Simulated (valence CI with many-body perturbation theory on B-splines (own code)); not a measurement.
# E1 line list for Cf67+

Method: configuration interaction combined with many-body perturbation theory (CI+MBPT): three valence electrons over a frozen Dirac-Fock core [Ar] 3d10, a basis of 11 s, 11 p, 9 d, 7 f, 5 g, 2 h, 1 i functions for each j, with the one-electron correlation potential Σ1, the two-electron term Σ2, the three-electron term Σ3, Breit, model QED; selected CI, second order for the rest (own B-spline code, finite nucleus).

No measured spectrum was set against this ion. As an estimate, large intervals hold to a few tenths of a per cent, small ones and those within an open d or f shell to about a per cent.

Lines 101 to 150 of 280 in falling wavelength, among levels below 117.79 Ry, chosen from the strongest by gf and those to the six lowest levels. Wavelengths and rates use the calculated energies. Electric multipoles are in the length gauge, E1 and E2 with the static RPA response of the core. Weak lines are less certain than strong ones. Lines between different terms over intervals too small for the method are left out, as are lines whose strength nearly cancels. The highest levels of a list are the least certain.

Levels are named by their leading jj configuration (3d3/2^4 stands for four electrons in 3d with j = 3/2), which in mixed levels can hold well under half, so a name can repeat and another be missing. Letters in brackets count levels of one name in rising energy.

| λ vac (Å) | Upper | Lower | A (s⁻¹) | log gf | Branch % |
| --- | --- | --- | --- | --- | --- |
| 36.75 | (4s 4p1/2 4f5/2) J=3/2 | (4s 4p1/2 4d3/2) J=3/2 [b] | 1.74e+11 | -0.85 | 17.1 |
| 36.65 | (4s^2 4d5/2) J=5/2 | (4s^2 4p3/2) J=3/2 | 1.16e+12 | 0.15 | 100.0 |
| 36.48 | (4p1/2 4p3/2 4d5/2) J=5/2 [b] | (4p1/2 4p3/2^2) J=5/2 | 2.29e+11 | -0.56 | 3.3 |
| 36.45 | (4p1/2 4p3/2 4d5/2) J=7/2 [b] | (4p1/2 4p3/2^2) J=5/2 | 1.62e+12 | 0.41 | 30.5 |
| 36.45 | (4s 4p1/2 4d5/2) J=5/2 [a] | (4s 4p1/2 4p3/2) J=3/2 [a] | 1.07e+12 | 0.11 | 95.3 |
| 36.37 | (4s 4p3/2 4d5/2) J=3/2 [b] | (4s 4p3/2^2) J=1/2 | 9.76e+11 | -0.11 | 11.7 |
| 36.35 | (4s 4p3/2 4d5/2) J=5/2 [b] | (4s 4p3/2^2) J=3/2 | 1.97e+12 | 0.37 | 22.2 |
| 36.34 | (4s 4p1/2 4f5/2) J=3/2 | (4s 4p1/2 4d3/2) J=1/2 | 6.00e+11 | -0.32 | 59.1 |
| 36.29 | (4p1/2 4p3/2 4d5/2) J=5/2 [b] | (4p1/2 4p3/2^2) J=3/2 | 1.81e+12 | 0.33 | 26.4 |
| 36.28 | (4s^2 4f5/2) J=5/2 | (4s^2 4d3/2) J=3/2 | 6.39e+11 | -0.12 | 87.0 |
| 36.27 | (4s 4p3/2 4d5/2) J=7/2 [a] | (4s 4p3/2^2) J=5/2 | 1.07e+12 | 0.23 | 52.3 |
| 36.07 | (4s 4p3/2 4d5/2) J=3/2 [a] | (4s 4p3/2^2) J=5/2 | 1.99e+11 | -0.81 | 9.3 |
| 35.86 | (4p1/2 4p3/2 4d5/2) J=3/2 [b] | (4p1/2 4p3/2^2) J=5/2 | 1.22e+11 | -1.03 | 2.1 |
| 35.85 | (4s 4p1/2 4d5/2) J=5/2 [b] | (4s 4p1/2 4p3/2) J=5/2 | 2.14e+11 | -0.61 | 20.4 |
| 35.61 | (4s 4p1/2 4d5/2) J=3/2 | (4s 4p1/2 4p3/2) J=5/2 | 3.13e+10 | -1.62 | 1.8 |
| 35.15 | (4p1/2^2 4f5/2) J=5/2 | (4p1/2^2 4d3/2) J=3/2 | 8.28e+11 | -0.04 | 73.9 |
| 35.12 | (4s 4p1/2 4f5/2) J=7/2 | (4s 4p1/2 4d3/2) J=5/2 | 7.28e+11 | 0.03 | 91.1 |
| 35.05 | (4s 4p3/2 4d5/2) J=7/2 [b] | (4s 4p3/2^2) J=5/2 | 9.70e+11 | 0.16 | 12.4 |
| 34.92 | (4s 4p1/2 4f5/2) J=5/2 [a] | (4s 4p1/2 4d3/2) J=3/2 [a] | 8.03e+11 | -0.06 | 89.5 |
| 34.52 | (4s 4p1/2 4d5/2) J=5/2 [b] | (4s 4p1/2 4p3/2) J=3/2 [a] | 1.10e+10 | -1.93 | 1.1 |
| 34.46 | (4s 4p1/2 4f5/2) J=5/2 [b] | (4s 4p1/2 4d3/2) J=5/2 | 1.76e+11 | -0.73 | 21.0 |
| 34.30 | (4s 4p1/2 4d5/2) J=3/2 | (4s 4p1/2 4p3/2) J=3/2 [a] | 1.10e+11 | -1.11 | 6.5 |
| 33.44 | (4s 4p3/2 4d5/2) J=5/2 [b] | (4s 4p3/2^2) J=5/2 | 8.72e+10 | -1.06 | 1.0 |
| 29.64 | (4s^2 4f5/2) J=5/2 | (4s 4p1/2 4p3/2) J=3/2 [b] | 7.33e+10 | -1.24 | 10.0 |
| 28.47 | (4s^2 4f5/2) J=5/2 | (4s 4p1/2 4p3/2) J=5/2 | 3.18e+07 | -4.63 | 0.0 |
| 27.63 | (4s^2 4f5/2) J=5/2 | (4s 4p1/2 4p3/2) J=3/2 [a] | 2.81e+09 | -2.71 | 0.4 |
| 26.73 | (4s^2 4f7/2) J=7/2 | (4s 4p1/2 4p3/2) J=5/2 | 3.84e+08 | -3.48 | 0.1 |
| 21.57 | (4p1/2^2 4d3/2) J=3/2 | (4s^2 4p3/2) J=3/2 | 1.58e+09 | -3.36 | 0.5 |
| 20.93 | (4s 4p1/2 4p3/2) J=3/2 [a] | (4s^2 4p1/2) J=1/2 | 6.87e+10 | -1.74 | 91.1 |
| 20.86 | (4p1/2 4p3/2 4d5/2) J=7/2 [a] | (4s 4p1/2 4d5/2) J=5/2 [b] | 3.45e+11 | -0.74 | 6.2 |
| 20.82 | (4s 4p3/2 4d5/2) J=5/2 [a] | (4s^2 4d5/2) J=5/2 | 1.30e+12 | -0.30 | 57.5 |
| 20.68 | (4s 4p3/2^2) J=5/2 | (4s^2 4p3/2) J=3/2 | 2.08e+12 | -0.10 | 100.0 |
| 20.61 | (4p1/2 4p3/2 4d5/2) J=3/2 [a] | (4s 4p1/2 4d5/2) J=3/2 | 2.98e+12 | -0.12 | 52.9 |
| 20.56 | (4p1/2 4p3/2 4d5/2) J=7/2 [a] | (4s 4p1/2 4d5/2) J=7/2 | 3.45e+11 | -0.76 | 6.2 |
| 20.56 | (4s 4p3/2 4d5/2) J=7/2 [a] | (4s^2 4d5/2) J=5/2 | 7.18e+11 | -0.44 | 35.2 |
| 20.54 | (4p1/2 4p3/2^2) J=3/2 | (4s 4p1/2 4p3/2) J=1/2 | 4.16e+12 | 0.02 | 38.3 |
| 20.49 | (4s 4p3/2 4d5/2) J=3/2 [a] | (4s^2 4d5/2) J=5/2 | 8.00e+11 | -0.70 | 37.6 |
| 20.45 | (4p1/2 4p3/2 4d5/2) J=5/2 [a] | (4s 4p1/2 4d5/2) J=5/2 [b] | 2.85e+12 | 0.03 | 44.0 |
| 20.45 | (4p1/2 4p3/2^2) J=3/2 | (4s 4p1/2 4p3/2) J=3/2 [b] | 7.17e+11 | -0.75 | 6.6 |
| 20.40 | (4p1/2 4p3/2 4d5/2) J=9/2 | (4s 4p1/2 4d5/2) J=7/2 | 3.46e+12 | 0.33 | 97.2 |
| 20.38 | (4p1/2 4p3/2^2) J=5/2 | (4s 4p1/2 4p3/2) J=3/2 [b] | 3.97e+12 | 0.17 | 53.7 |
| 20.33 | (4p1/2 4p3/2 4d3/2) J=5/2 [a] | (4s 4p1/2 4d3/2) J=5/2 | 1.78e+12 | -0.18 | 41.2 |
| 20.22 | (4p1/2 4p3/2 4d5/2) J=7/2 [a] | (4s 4p1/2 4d5/2) J=5/2 [a] | 4.75e+12 | 0.37 | 85.5 |
| 20.21 | (4p1/2 4p3/2 4d3/2) J=3/2 [a] | (4s 4p1/2 4d3/2) J=5/2 | 1.20e+12 | -0.53 | 20.0 |
| 20.16 | (4p1/2 4p3/2 4d5/2) J=5/2 [a] | (4s 4p1/2 4d5/2) J=7/2 | 9.40e+11 | -0.46 | 14.5 |
| 20.16 | (4s 4p3/2 4d5/2) J=7/2 [b] | (4s^2 4d5/2) J=5/2 | 6.85e+12 | 0.52 | 87.3 |
| 20.14 | (4p1/2 4p3/2 4d3/2) J=3/2 [b] | (4s 4p1/2 4d3/2) J=3/2 [b] | 1.30e+12 | -0.50 | 8.7 |
| 20.10 | (4s 4p3/2 4d3/2) J=3/2 [b] | (4s^2 4d3/2) J=3/2 | 5.26e+12 | 0.11 | 34.0 |
| 20.10 | (4p1/2 4p3/2 4d5/2) J=5/2 [b] | (4s 4p1/2 4d5/2) J=3/2 | 1.83e+12 | -0.18 | 26.6 |
| 20.08 | (4p1/2 4p3/2 4d3/2) J=5/2 [b] | (4s 4p1/2 4d3/2) J=3/2 [b] | 5.42e+12 | 0.29 | 38.8 |

Task: How does gf follow from A for the line at 20.33 Å?

Result: gf = 1.4992 × (2J+1)_upper × A / σ², with σ = 4919796 cm⁻¹ and 2J+1 = 6: gf = 0.663.

The calculation behind this took 1.7 min on one thread of Arm Neoverse V2. The host was shared with other jobs, which can slow a run.
